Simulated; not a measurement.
Ionisation ladder of actinium, from Ac15+ to Ac21+. Each ion is in the ground configuration listed by NIST, and IE = E(next ion) - E(this ion). Calculated with a radial shooting solver on a logarithmic mesh with Libxc functionals: scalar-relativistic Kohn-Sham, r2SCAN, spin-unpolarised, spherical densities, finite nucleus; meta-GGA in the generalised Kohn-Sham scheme; Fermi nuclear charge, rms radius 5.6697 fm.

species  configuration  E (hartree)  IE, Delta-SCF (eV)  -e(HOMO) (eV)  HOMO  <r> HOMO (bohr)  IE, NIST (eV)    kind  error (eV)
Ac15+    [Xe] 4f14 5d6  -25624.7763              335.08         322.65    5d            0.876            330  theory        +5.1
Ac16+    [Xe] 4f14 5d5  -25612.4625              360.60         347.97    5d            0.865            355  theory        +5.6
Ac17+    [Xe] 4f14 5d4  -25599.2107              386.54         373.72    5d            0.855            390  theory        -3.5
Ac18+    [Xe] 4f14 5d3  -25585.0057              412.86         399.87    5d            0.845            416  theory        -3.1
Ac19+    [Xe] 4f14 5d2  -25569.8335              439.52         426.38    5d            0.835            444  theory        -4.5
Ac20+    [Xe] 4f14 5d1  -25553.6816              466.45         453.20    5d            0.825            470  theory        -3.6
Ac21+        [Xe] 4f14  -25536.5401              607.84         593.19    5p            0.741            610  theory        -2.2

Reference values: NIST Atomic Spectra Database (exp. = measured, semi-emp. = semi-empirical, theory = theoretical value adopted there). The ionisation energy per charge of the ion left behind rises most, in proportion, at Ac21+ ([Xe] 4f14), from 22.212 to 27.629 eV. Spin polarisation and multiplet splitting are left out, so open shells lie too high by an amount that depends on their filling. Spin-orbit splitting is averaged out at the scalar-relativistic level.

Beside tabulated values, note that spin-unpolarised runs miss the spin-polarisation part of the exchange energy of open shells, and scalar-relativistic runs lack spin-orbit coupling.

Time and hardware: 8 timed runs behind this needed 0.12 to 3.3 s of wall time each (median 0.13 s), on one thread (processor not recorded).
